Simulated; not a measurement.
Reaction (ligand exchange at the Si–C bond): `C=C(F)[SiH3]` + `[NH2][Al]([OH])[F]` → `[NH2][Al]([F])[O][SiH3]` + `C=CF`

Program: an electronic-structure code. Geometries: PBE0-D4/def2-TZVP. ΔE: electronic, gas phase. CCSD(T)/CBS adds triple-zeta CCSD(T) − MP2 to the extrapolated MP2 energy (def2 sets, frozen cores). Functionals use def2-TZVPP. B3LYP here is the variant with VWN-RPA as its local correlation; programs differ in this. Each species was taken in one conformer, which may not be the lowest.

Is it downhill or uphill in electronic energy at CCSD(T)/CBS, and by how much? (Estimate.)

Computed: Downhill: ΔE = -1.22 eV.

What do these levels give: B3LYP-D4, B2PLYP, LC-ωPBE, HF/def2-TZVPP, SCS-MP2/def2-TZVPP, CCSD/CBS(def2)? (Best estimate.)

The calculation gave: B3LYP-D4 -1.24, B2PLYP -1.27, LC-ωPBE -1.21, HF/def2-TZVPP -1.50, SCS-MP2/def2-TZVPP -1.30, CCSD/CBS(def2) -1.27 eV.

Largest T1 diagnostic among the species: 0.013.

Leaving LDA and LC-ωPBE aside and taking each functional with its dispersion term where it has one, the values, not all of them listed here, spread over 0.32 eV, from BHLYP-D4 to revPBE-D4. At CCSD(T), def2-SVP lies −0.05 eV from the extrapolated value and def2-TZVPP −0.02 eV. From r2SCAN to r2SCAN0 (25 % exact exchange), in def2-TZVPP and without D4, ΔE moves by −0.05 eV.

Wall-clock times of runs on species here (6 to 10 atoms): revPBE-D4/def2-TZVPP single point (4 runs), 0.9 to 2 s each; PBE0-D4/def2-TZVP vibrational analysis (4 runs), 30 s to 2.7 min each. They ran on 2 to 4 threads of Arm Neoverse V1 or Arm Neoverse V2 (where recorded). Some hosts were shared, and the program was a development build.
